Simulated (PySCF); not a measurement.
Species: C4H3NO3.
Numbering: `[O:1]=[N+:2]([O-:3])[c:4]1[cH:5][cH:6][cH:7][o:8]1` (hydrogens: H9 on C5; H10 on C6; H11 on C7)

Level of theory: core-valence-separated Tamm–Dancoff BHandHLYP/aug-pcX-1 (pcseg-1 on H) in PySCF, non-relativistic, gas phase, PBE0-D3(BJ)/def2-SVP geometry. Absolute energies from this functional tend to lie a few eV below measured edges; no shift was applied.

(1) Give energies, oscillator strengths and core holes at the O K edge.

(2) List the nitrogen K-edge absorption lines.

(3) List the carbon K-edge absorption lines.

Results:

(1) 
```
E (eV)       f  core hole on                 main final orbital  polarisation
528.73  0.0399            O1                        LUMO (84 %)  out of plane
528.80  0.0401            O3                        LUMO (85 %)  out of plane
532.44  0.0276            O8                        LUMO (70 %)  out of plane
534.93  0.0003            O3                      LUMO+4 (36 %)             –
535.09  0.0013            O1                      LUMO+4 (42 %)      in plane
535.13  0.0020         O1/O3         LUMO+3 (2 roots, f summed)  out of plane
535.62  0.0061            O8                      LUMO+3 (65 %)  out of plane
535.84  0.0011            O3                      LUMO+1 (51 %)      in plane
535.99  0.0031         O1/O3  LUMO+1/LUMO+6 (2 roots, f summed)      in plane
536.07  0.0282            O3         spread (2 roots, f summed)         mixed
536.14  0.0016            O1                      LUMO+2 (76 %)      in plane
```

The first line with a tenth or more of the strongest one's intensity is at 528.73 eV (f = 0.040), with the hole on O1 (nitro oxygen), polarised out of plane: a 1s→π* resonance. The strongest listed is at 528.80 eV (f = 0.040; O3, 1s→π*).

(2) 
| E (eV) | f | core hole on | main final orbital | polarisation |
| --- | --- | --- | --- | --- |
| 400.69 | 0.0737 | N2 | LUMO (76 %) | out of plane |
| 407.45 | 0.0081 | N2 | LUMO+3 (43 %) | out of plane |
| 408.04 | 0.0335 | N2 | LUMO+4 (34 %) | in plane |
| 408.78 | 0.0111 | N2 | LUMO+1 (40 %) | in plane |
| 409.39 | 0.0005 | N2 | LUMO+1 (50 %) | – |
| 409.44 | 0.0015 | N2 | LUMO+2 (72 %) | in plane |
| 409.52 | 0.0007 | N2 | LUMO+8 (42 %) | – |

The first line with a tenth or more of the strongest one's intensity is at 400.69 eV (f = 0.074), with the hole on N2 (nitro nitrogen), polarised out of plane: a 1s→π* resonance. It is also the strongest listed.

(3) 
```tsv
E (eV)	f	core hole on	main final orbital	polarisation
282.83	0.0521	C5	LUMO (72 %)	out of plane
283.77	0.0532	C6	LUMO+3 (61 %)	out of plane
284.05	0.0627	C7	LUMO (47 %)	out of plane
284.68	0.0105	C6	LUMO (82 %)	out of plane
285.06	0.0332	C4	LUMO (80 %)	out of plane
286.36	0.0166	C6	LUMO+1 (73 %)	in plane
286.71	0.0063	C5	LUMO+3 (70 %)	out of plane
286.93	0.0155	C5	LUMO+1 (40 %)	in plane
287.38	0.0377	C4	LUMO+3 (35 %)	out of plane
287.43	0.0054	C5	LUMO+8 (36 %)	out of plane
287.56	0.0059	C7	LUMO (50 %)	out of plane
287.59	0.0007	C6	LUMO+2 (68 %)	–
287.81	0.0027	C6	LUMO+4 (44 %)	in plane
287.92	0.0239	C7	LUMO+1 (55 %)	in plane
288.00	0.0037	C6	LUMO+5 (91 %)	out of plane
288.09	0.0074	C5	LUMO+6 (42 %)	in plane
288.17	0.0003	C5	LUMO+4 (45 %)	–
288.23	0.0026	C6	LUMO+6 (33 %)	in plane
288.34	0.0009	C6	LUMO+8 (60 %)	–
```

The first line with a tenth or more of the strongest one's intensity is at 282.83 eV (f = 0.052), with the hole on C5 (aromatic CH carbon), polarised out of plane: a 1s→π* resonance. The strongest listed is at 284.05 eV (f = 0.063; C7, 1s→π*).

Roots within 0.03 eV whose holes lie on the same, on equivalent or on shared atoms are summed into one line, and the highest roots are left out, as the search may have cut off their partners. Final orbitals are the ground state's empty Kohn–Sham orbitals. A dash: too weak, shared between unlike atoms, or no plane or axis to refer to.

What length of transition dipole belongs to the line at 528.80 eV?

From f = (2/3) ΔE |μ|² in atomic units, with ΔE = 19.433 Eh and f = 0.0401: |μ| = 0.056 au = 0.14 D.

The ionisation thresholds weren't computed; near and above them a finite basis only mimics Rydberg series and continuum.

Conformer computed: `[O:1]=[N+:2]([O-:3])[c:4]1[cH:5][cH:6][cH:7][o:8]1`: O1–N2–C4–C5 180°.

Timing: the PySCF run behind this (11 atoms in its input) took 32 s of wall time on one thread (processor not recorded).
